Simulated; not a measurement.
Results of a calculation; reference values are marked as such.
How relativity changes the ionisation of the curium ion Cm23+ ([Xe] 4f14 5d5) to Cm24+ ([Xe] 4f14 5d4). Spin-unpolarised spherical Kohn-Sham, BLYP, point nucleus unless stated (finite: rms radius 5.8153 fm), a radial shooting solver on a logarithmic mesh with Libxc functionals. A level marked "c x" has the speed of light scaled by that factor and shares open shells by 2j + 1; other Dirac levels either fill j = l - 1/2 first or share by 2j + 1.

level                               E(Cm23+) (hartree)  E(Cm24+) (hartree)  IE (eV)   HOMO  <r> HOMO (bohr)
non-rel.                                   -28206.7020         -28183.8804   621.01     5d           0.7204
scalar-rel.                                -31034.8867         -31012.1382   619.02     5d           0.7184
scalar-rel., finite nucleus                -31008.4497         -30985.6999   619.05     5d           0.7183
Dirac, 2j+1 shares                         -31175.5322         -31152.8051   618.44  5d5/2           0.7261
Dirac, low j first                         -31176.5877         -31154.1022   611.86  5d5/2           0.7266
Dirac, 2j+1 shares, finite nucleus         -31148.4826         -31125.7540   618.48  5d5/2           0.7261
Dirac, c x 2                               -28799.4060         -28776.5987   620.62  5d5/2           0.7214
Dirac, c x 5                               -28296.9330         -28274.1133   620.95  5d5/2           0.7205
Dirac, c x 10                              -28229.1075         -28206.2864   620.99  5d5/2           0.7204

NIST Atomic Spectra Database: 611 eV (theoretical). The relativistic part of the total energy of Cm23+ is -2942 hartree (Dirac, 2j+1 shares, finite nucleus), 10 % of the non-relativistic value. Spin polarisation and multiplet splitting of open shells are left out at every level.

Beside tabulated values, note that relativity, absent from the non-relativistic runs, is large for the heavy elements, and spin-unpolarised runs miss the spin-polarisation part of the exchange energy of open shells, and scalar-relativistic runs lack spin-orbit coupling.

Run times: 18 timed runs behind this took 0.12 to 0.18 s of wall time each (median 0.17 s), on one thread (processor not recorded).
